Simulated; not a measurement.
Total energies of C6H14O2 (`CCCC(OC)OC`).

Z-matrix (Å, degrees):
```
C
C 1 1.519
H 1 1.092 2 111.5
H 1 1.094 2 111.0 3 120.1
H 1 1.094 2 111.3 3 -120.3
C 2 1.519 1 112.5 3 180.0
H 2 1.093 1 110.0 3 -58.3
H 2 1.097 1 109.6 3 58.2
C 6 1.512 2 113.5 1 -179.6
H 6 1.095 2 110.7 1 59.7
H 6 1.095 2 109.8 1 -58.2
O 9 1.383 6 108.1 2 -65.8
O 9 1.410 6 111.8 2 174.8
H 9 1.109 6 110.6 2 54.4
C 12 1.407 9 113.9 6 172.2
C 13 1.401 9 114.2 6 -86.7
H 15 1.099 12 111.0 9 -57.2
H 15 1.090 12 107.0 9 -176.0
H 15 1.093 12 111.5 9 64.4
H 16 1.090 13 107.3 9 -175.4
H 16 1.099 13 111.5 9 -56.3
H 16 1.098 13 112.4 9 65.6
```

Charge 0, multiplicity 1. All single points use the PBE0-D4/def2-TZVP geometry. It is one conformer, not always the lowest. Basis def2-TZVPP.

RPA on PBE orbitals: Hartree–Fock energy of these orbitals -385.13196 Eh, correlation -2.49046 Eh (frozen core).

```json
{"functional": "PBE", "energy without D4 (Eh)": "-387.15051", "D4 term (kJ/mol)": "-43.1"}
{"functional": "revPBE", "energy without D4 (Eh)": "-387.51601", "D4 term (kJ/mol)": "-146.0"}
{"functional": "BLYP", "energy without D4 (Eh)": "-387.47682", "D4 term (kJ/mol)": "-94.3"}
{"functional": "PBE0", "energy without D4 (Eh)": "-387.19437", "D4 term (kJ/mol)": "-36.6"}
{"functional": "B3LYP", "energy without D4 (Eh)": "-387.66122", "D4 term (kJ/mol)": "-67.4"}
{"functional": "r2SCAN0", "energy without D4 (Eh)": "-387.38336", "D4 term (kJ/mol)": "-13.9"}
{"functional": "HSE06 (plane-wave form)", "energy without D4 (Eh)": "-387.17265", "D4 term (kJ/mol)": "-33.8"}
{"functional": "BHLYP", "energy without D4 (Eh)": "-387.42005", "D4 term (kJ/mol)": "-46.1"}
{"functional": "CAM-B3LYP", "energy without D4 (Eh)": "-387.46444", "D4 term (kJ/mol)": "-36.5"}
{"functional": "LC-ωPBE", "energy without D4 (Eh)": "-387.42070", "D4 term (kJ/mol)": "–"}
{"functional": "ωB97X-V", "energy without D4 (Eh)": "-387.53660", "D4 term (kJ/mol)": "–"}
{"functional": "ωB97M-V", "energy without D4 (Eh)": "-387.46688", "D4 term (kJ/mol)": "–"}
{"functional": "B2PLYP", "energy without D4 (Eh)": "-387.32045", "D4 term (kJ/mol)": "–"}
{"functional": "PBE-QIDH", "energy without D4 (Eh)": "-387.14498", "D4 term (kJ/mol)": "–"}
```

Give the same for LDA (SPW92), r2SCAN, B97M-V, r2SCANh. (Estimate.)

The program gave:
| functional | energy without D4 (Eh) | D4 term (kJ/mol) |
| --- | --- | --- |
| LDA (SPW92) | -384.33094 | – |
| r2SCAN | -387.42369 | -12.3 |
| B97M-V | -387.60974 | – |
| r2SCANh | -387.40683 | -12.8 |

B3LYP takes the VWN-RPA correlation (the form of Gaussian; ORCA's B3LYP/G). HSE06 is the plane-wave form, built on full-range PBE exchange. The double hybrids freeze the cores in their second-order part.

LC-ωPBE has ω = 0.4 bohr⁻¹.

Wall times of runs on this molecule (22 atoms): PBE0-D4/def2-TZVPP single point, 5.5 s; LC-wPBE/def2-TZVPP single point, 6 s; B97M-V/def2-TZVPP single point, 7 s; wB97X-V/def2-TZVPP single point, 9.5 s; wB97M-V/def2-TZVPP single point, 13 s; PBE0-D4/def2-TZVP relaxation, 34 s. They ran on one NVIDIA H100 GPU, with 2 threads of AMD EPYC 7R13. The hosts and some GPUs were shared, and the program was a development build.
